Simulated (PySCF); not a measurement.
How the electrostatic solvation energy scales with the dielectric constant

System: CHOS (SMILES O=C=[SH+]), charge +1, singlet, at a GFN2-xTB geometry. Level: M062X/def2-SVP (PySCF). Sums are taken with unrounded values, so a last digit can differ.

IEF-PCM at a fixed geometry gives E(solvent) - E(gas) = -68.45 kcal/mol in methanol (ε = 32.613). Other solvents: dichloromethane (ε = 8.93), toluene (ε = 2.3741).

Question: Estimate the other solvents by scaling with f(ε) = 1 - 1/ε (Born, for a charge).

Answer: f = 0.9693 for methanol; each estimate is -68.45 × f(ε)/0.9693.
| solvent | f(ε) | estimate (kcal/mol) | IEF-PCM run (kcal/mol) |
|---|---|---|---|
| dichloromethane | 0.8880 | -62.70 | -62.49 |
| toluene | 0.5788 | -40.87 | -40.27 |
A sphere with this energy has the Born radius q²f/(2|ΔE|) = 2.35 Å. Cavity and dispersion terms are in neither column.
